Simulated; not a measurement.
Bk8+, configuration [Xe] 4f14 5d10 5f4 6s1 6p6 (not the ground configuration).

Method: scalar-relativistic Kohn-Sham, PBEsol, spin-polarised, spherical densities, finite nucleus; open shells are filled with parallel spins first (spin-orbit coupling, left out, can overturn this in heavy ions); Fermi nuclear charge, rms radius 5.82 fm (estimated from 0.836 A^(1/3) + 0.57 fm); computed with a radial shooting solver on a logarithmic mesh with Libxc functionals.

Energy parts (hartree):
total: -32023.7878
kinetic: 38510.8195
electron-nucleus: -81440.9863
Hartree: 11413.8139
exchange-correlation: -507.4349

Orbitals (lengths in bohr, moments of r in powers of bohr; r(max) is where P^2 peaks):
| orbital | occ. | eigenvalue (hartree) | <r> | r(max) |
|---|---|---|---|---|
| 1s up | 1 | -4856.220 | 0.01260 | 0.007363 |
| 1s down | 1 | -4856.216 | 0.01260 | 0.007363 |
| 2s up | 1 | -930.8048 | 0.05286 | 0.04445 |
| 2s down | 1 | -930.8015 | 0.05286 | 0.04445 |
| 2p up | 3 | -759.4859 | 0.05000 | 0.03858 |
| 2p down | 3 | -759.4827 | 0.05000 | 0.03858 |
| 3s up | 1 | -242.5499 | 0.1365 | 0.1263 |
| 3s down | 1 | -242.5233 | 0.1365 | 0.1263 |
| 3p up | 3 | -195.5691 | 0.1420 | 0.1304 |
| 3p down | 3 | -195.5412 | 0.1420 | 0.1303 |
| 3d up | 5 | -157.9656 | 0.1295 | 0.1068 |
| 3d down | 5 | -157.9430 | 0.1295 | 0.1068 |
| 4s up | 1 | -67.14775 | 0.2939 | 0.2803 |
| 4s down | 1 | -67.12822 | 0.2939 | 0.2803 |
| 4p up | 3 | -51.82075 | 0.3188 | 0.3021 |
| 4p down | 3 | -51.80291 | 0.3188 | 0.3021 |
| 4d up | 5 | -37.51594 | 0.3297 | 0.3046 |
| 4d down | 5 | -37.49606 | 0.3297 | 0.3047 |
| 4f up | 7 | -22.78517 | 0.3211 | 0.2616 |
| 4f down | 7 | -22.75705 | 0.3210 | 0.2617 |
| 5s up | 1 | -18.85950 | 0.5995 | 0.5737 |
| 5s down | 1 | -18.77541 | 0.5983 | 0.5731 |
| 5p up | 3 | -13.96151 | 0.6750 | 0.6394 |
| 5p down | 3 | -13.85598 | 0.6733 | 0.6383 |
| 5d up | 5 | -9.08183 | 0.7732 | 0.7127 |
| 5d down | 5 | -8.95609 | 0.7710 | 0.7107 |
| 5f up | 4 | -4.47915 | 0.9911 | 0.8489 |
| 5f down | 0 | -4.34229 | 0.9949 | 0.8450 |
| 6s up | 1 | -6.13182 | 1.221 | 1.162 |
| 6s down | 0 | -6.00156 | 1.229 | 1.165 |
| 6p up | 3 | -4.70812 | 1.420 | 1.345 |
| 6p down | 3 | -4.60780 | 1.435 | 1.354 |

The highest occupied level is 5f up at -121.88 eV. The configuration is held as typed, so some empty levels lie below it. Spin moment in Bohr magnetons: 5.

The calculation behind this took 0.35 s on one thread (processor not recorded).
